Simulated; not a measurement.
Results of a calculation; reference values are marked as such.
All-electron atom: Ar VIII in [Ne] 3s1 (the NIST ground configuration). Level of theory: non-relativistic Kohn-Sham, PBE, spin-polarised, spherical densities, point nucleus; open shells are filled with parallel spins first (a radial shooting solver on a logarithmic mesh with Libxc functionals).

Unscreened Slater integrals over Kohn-Sham orbitals (eV). They are taken over the spin-up orbitals. Empty in this configuration: 3p.

\begin{tabular}{lr}
integral & value \\ \hline
F0(3s,3s) & 21.143 \\
F0(3s,2p) & 27.792 \\
G1(3s,2p) & 2.5817 \\
F0(3s,2s) & 27.402 \\
G0(3s,2s) & 2.0501 \\
F0(3s,1s) & 31.093 \\
G0(3s,1s) & 1.1671 \\
F0(3s,3p) & 20.844 \\
G1(3s,3p) & 13.958 \\
F0(2p,2p) & 66.902 \\
F2(2p,2p) & 31.230 \\
F0(2p,2s) & 62.572 \\
G1(2p,2s) & 36.765 \\
F0(2p,1s) & 92.807 \\
G1(2p,1s) & 14.141 \\
F0(2p,3p) & 27.535 \\
F2(2p,3p) & 6.0075 \\
G0(2p,3p) & 2.5117 \\
G2(2p,3p) & 2.6038 \\
F0(2s,2s) & 59.718 \\
F0(2s,1s) & 84.080 \\
G0(2s,1s) & 7.2125 \\
F0(2s,3p) & 27.001 \\
G1(2s,3p) & 1.9415 \\
F0(1s,1s) & 296.97 \\
F0(1s,3p) & 31.096 \\
G1(1s,3p) & 2.2102 \\
F0(3p,3p) & 20.577 \\
F2(3p,3p) & 10.529 \\
\end{tabular}

Time and hardware: the run behind this took 0.09 s of wall time on one thread (processor not recorded).
